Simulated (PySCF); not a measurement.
Partial charges of `C=C[PH](C)(C)CC`

Species: C6H15P.
Z-matrix (Å and degrees, GFN2-xTB geometry), rows numbered from 1:
```
C 
C   1  1.3213
P   2  1.8333  1  121.44
C   3  1.9252  2   90.33  1  -164.45
C   3  1.8391  2  119.68  1   101.54
C   3  1.8564  2  120.64  1   -70.16
C   6  1.5206  3  110.47  2   147.06
H   1  1.0780  2  122.93  3   178.13
H   1  1.0800  2  120.32  3    -2.15
H   2  1.0822  1  121.38  3  -177.16
H   3  1.5025  2   88.16  1    15.37
H   4  1.0915  3  111.32  2   -62.57
H   4  1.0919  3  110.90  2    57.61
H   4  1.0914  3  110.84  2   177.39
H   5  1.0913  3  105.69  2   -12.67
H   5  1.0886  3  108.53  2  -128.36
H   5  1.0874  3  113.73  2   107.50
H   6  1.0909  3  111.78  2   -88.53
H   6  1.0957  3  104.67  2    28.98
H   7  1.0900  6  109.68  3   -47.73
H   7  1.0885  6  110.79  3  -167.40
H   7  1.0881  6  110.77  3    72.21
```

Density: PBE0/pcSseg-1 (PySCF); schemes: Mulliken, IAO, Hirshfeld and ESP-fitted. Isolated species at its GFN2-xTB geometry, gas phase.

Problem. Do the Mulliken, IAO, Hirshfeld and ESP-fitted schemes agree on where the charge is highest?

Solution. All schemes agree: Mulliken P3 (+0.410); IAO P3 (+1.131); Hirshfeld P3 (+0.339); ESP-fitted P3 (+1.157).

Problem. Do the Mulliken, IAO, Hirshfeld and ESP-fitted schemes agree on where the charge is lowest?

Solution. All schemes agree: Mulliken C4 (-0.542); IAO C4 (-0.714); Hirshfeld C4 (-0.211); ESP-fitted C4 (-0.881).

Problem. At which atom do the 4 schemes differ most?

Solution. At P3: from +0.339 (Hirshfeld) to +1.157 e (ESP-fitted), 0.818 e apart.

Problem. Give the atomic charges in each scheme.

Solution. In e:

```tsv
atom	environment	Mulliken	IAO	Hirshfeld	ESP-fitted
C1	terminal =CH2 carbon	-0.104	-0.271	-0.077	-0.271
C2	alkene CH carbon	-0.396	-0.378	-0.096	-0.492
P3	phosphorus bonded to 4 C and H	+0.410	+1.131	+0.339	+1.157
C4	sp3 carbon bound to phosphorus	-0.542	-0.714	-0.211	-0.881
C5	sp3 carbon bound to phosphorus	-0.405	-0.640	-0.161	-0.633
C6	sp3 carbon bound to phosphorus	-0.399	-0.460	-0.108	-0.167
C7	methyl carbon	-0.278	-0.414	-0.117	-0.192
H8	vinylic hydrogen	+0.123	+0.155	+0.052	+0.173
H9	vinylic hydrogen	+0.131	+0.155	+0.041	+0.149
H10	vinylic hydrogen	+0.130	+0.150	+0.044	+0.225
H11	P–H hydrogen	-0.113	-0.278	-0.106	-0.304
H12	methyl hydrogen	+0.120	+0.127	+0.022	+0.172
H13	methyl hydrogen	+0.124	+0.130	+0.022	+0.152
H14	methyl hydrogen	+0.118	+0.127	+0.023	+0.182
H15	methyl hydrogen	+0.152	+0.165	+0.049	+0.163
H16	methyl hydrogen	+0.140	+0.157	+0.044	+0.142
H17	methyl hydrogen	+0.139	+0.148	+0.043	+0.161
H18	methylene hydrogen	+0.142	+0.140	+0.039	+0.058
H19	methylene hydrogen	+0.147	+0.149	+0.040	+0.043
H20	methyl hydrogen	+0.120	+0.141	+0.035	+0.045
H21	methyl hydrogen	+0.123	+0.146	+0.043	+0.070
H22	methyl hydrogen	+0.116	+0.137	+0.038	+0.048
```

Mean size of the charges over all atoms: IAO 0.287 e, ESP-fitted 0.267 e, Mulliken 0.203 e, Hirshfeld 0.080 e. Each set sums to the total charge, 0, to within 0.001 e. The Hirshfeld scheme weights the molecular density at each point by an atom's share of the summed free-atom densities. The ESP scheme fits charges at the nuclei, held to the total charge, to the electrostatic potential on points at 1.4 to 2.0 times the van der Waals radii.

Problem. How many electrons does the ESP-fitted scheme count on C7?

Solution. Z − q = 6 − (-0.192) = 6.192.

Problem. Sum the charges by element, for elements with more than one atom.

Solution. 
| element | atoms | Mulliken | IAO | Hirshfeld | ESP-fitted |
| --- | --- | --- | --- | --- | --- |
| C | 6 | -2.124 | -2.877 | -0.770 | -2.636 |
| H | 15 | +1.713 | +1.747 | +0.430 | +1.478 |

Problem. How closely do the schemes follow one another over all atoms?

Solution. Correlation coefficient and root-mean-square difference: IAO with Hirshfeld 0.99, 0.272 e; Hirshfeld with ESP-fitted 0.97, 0.282 e; IAO with ESP-fitted 0.96, 0.102 e; Mulliken with IAO 0.93, 0.177 e; Mulliken with Hirshfeld 0.91, 0.150 e; Mulliken with ESP-fitted 0.89, 0.203 e.

These values come from a run that also computed NMR shieldings. Cost: about 1.8 min of CPU time on one thread; the machine was shared, so the figure is rough.
